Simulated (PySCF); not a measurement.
C₂H₃F₂O₂S (charge -1).
Z-matrix (Å and degrees, GFN2-xTB geometry), rows numbered from 1:
```
C 
C   1  1.5039
F   2  1.3819  1  111.22
F   2  1.3817  1  111.22  3  -114.43
S   2  1.9980  1  108.59  3   122.89
O   5  1.4814  2   98.83  1   -57.21
O   5  1.4814  2   98.76  1    57.34
H   1  1.0877  2  107.14  3   178.79
H   1  1.0914  2  112.67  3    57.24
H   1  1.0877  2  107.15  3   -64.35
```

The geometry is computed with GFN2-xTB (gas phase).

Masses are those of the commonest isotopes; rigid-rotor values at the optimised geometry. The values belong to one conformer with, in the numbering `[CH3:1][C:2]([F:3])([F:4])[S@@:5](=[O:6])[O-:7]`, C1–C2–S5–O6 -57°.

(1) Give the principal moments of inertia and the rotational constants in MHz.

(2) Classify the top.

(3) What does the inertial defect say?

(4) Give the other two planar moments, Paa and Pbb, and the rms extents of the mass along the axes.

(5) Give the coordinates in the principal-axis frame, origin at the centre of mass.

(6) Estimate the classical rotational partition function at 25 K, 50 K and 298.15 K.

Results:

(1) Ia = 152.56, Ib = 278.34, Ic = 315.12 u·Å²; 505379 MHz·u·Å²/I gives A = 3313, B = 1816, C = 1604 MHz.

(2) An asymmetric top: κ = (2 × 1816 − 3313 − 1604)/(3313 − 1604) = -0.75.

(3) Not planar: Δ = Ic − Ia − Ib = -115.79 u·Å². For a rigid frame Δ = −2 Σ m c², so Σ m c² = 57.89 u·Å² lies off the ab plane: 11.09 from hydrogen and 46.80 from heavier atoms. The atom farthest from that plane is 1.92 Å away.

(4) Paa = Σ m a² = (Ib + Ic − Ia)/2 = 220.44 and Pbb = Σ m b² = (Ia + Ic − Ib)/2 = 94.67 u·Å². With the mass M = 128.98 u, the rms extents √(P/M) along a, b and c are 1.31, 0.86, 0.67 Å.

(5) The sense of each axis is arbitrary; atoms in the order of the calculation.
| atom | mass (u) | a (Å) | b (Å) | c (Å) |
| --- | --- | --- | --- | --- |
| C1 | 12.000 | -0.947 | -0.003 | -1.560 |
| C2 | 12.000 | -0.855 | -0.001 | -0.059 |
| F3 | 18.998 | -1.523 | -1.082 | 0.484 |
| F4 | 18.998 | -1.519 | 1.084 | 0.481 |
| S5 | 31.972 | 1.074 | 0.000 | 0.461 |
| O6 | 15.995 | 1.499 | -1.232 | -0.244 |
| O7 | 15.995 | 1.497 | 1.232 | -0.245 |
| H8 | 1.008 | -0.422 | 0.881 | -1.915 |
| H9 | 1.008 | -1.978 | -0.001 | -1.919 |
| H10 | 1.008 | -0.426 | -0.890 | -1.912 |

(6) Point group Cs, symmetry number σ = 1; q = (√π/σ)·√((kT/h)³/(ABC)), k/h = 20836.6 MHz/K: 6780 at 25 K, 19200 at 50 K, 279000 at 298.15 K.

Whether it is a minimum is left open (no frequencies). Zero-point vibration and centrifugal distortion are left out.

Run time: the PBE0/pcSseg-1 NMR shielding run behind this (10 atoms in its input) needed 20 s on one thread of Arm Neoverse V1, with a peak memory of 0.69 GiB. The host was shared with other jobs.
